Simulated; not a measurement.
Reactions of `[MgH][Cl]`.

Gas-phase electronic energies from the program, PBE0-D4/def2-TZVP geometries. CCSD(T)/CBS is the MP2 limit (def2-TZVPP, def2-QZVPP) plus CCSD(T) − MP2 in def2-TZVPP, frozen cores. This one scheme is used for every species, atoms too. Functionals use def2-TZVPP. B3LYP here is the variant with VWN-RPA as its local correlation; programs differ in this. Open shells (•) are unrestricted, without spin–orbit coupling. Spin–orbit coupling would lower the free atoms: a little for Cl. Elements past krypton have def2 core potentials. Bonds to Mg, Mo are less sure, by a few kJ/mol each and by 10 to 20 or more in all where they break to atoms, as the def2 sets lack core-valence functions. Each species was taken in one conformer, which may not be the lowest.

```csv
reaction,B3LYP-D4 (kJ/mol)
`[MgH][Cl]` + `BC(=C)CC` → `C[CH2][MgH]` + `BC(=C)Cl`,257
`[MgH][Cl]` → Cl• + `[MgH]`•,464
`[MgH][Cl]` + `F[SiH2][SiH2]S` → `[F][Mg][Cl]` + `[SiH3][SiH2]S`,-50
`[MgH][Cl]` + `O[SiH3]` → `[MgH][O][SiH3]` + HCl,45
`[MgH][Cl]` + `[OH]`• → `[Mg][Cl]`• + H₂O,-214
`[MgH][Cl]` → H• + `[Mg][Cl]`•,297
`[MgH][Cl]` → Cl• + H• + Mg (atom),607
`[MgH][Cl]` + NH₃ → `[NH2][MgH]` + HCl,148
`[MgH][Cl]` + `[CH3][Mo](=[NH])(=[NH])[Cl]` → `[CH3][MgH]` + `[NH]=[Mo](=[NH])([Cl])[Cl]`,83
`[MgH][Cl]` + `[SiH3]`• → `[Mg][Cl]`• + SiH₄,-102
```

**Question.** Give the CCSD(T)/CBS values in the same order. (Best estimate.)

**Answer.** The program gave: 262, 498, -57, 41, -217, 312, 630, 147, 88, -95 kJ/mol.

Largest T1 diagnostic: 0.021, for `[CH3][Mo](=[NH])(=[NH])[Cl]`.

Wall times of runs on species here (2 to 14 atoms): PBE0-D4/def2-TZVPP single point (21 runs), 0.2 to 6.5 s each; MP2/def2-QZVPP single point (8 runs), 4.3 to 39 s each. They ran on 2 to 4 threads of various AMD EPYC, Arm Neoverse and Intel Xeon processors (where recorded). Some hosts were shared, and the program was a development build.
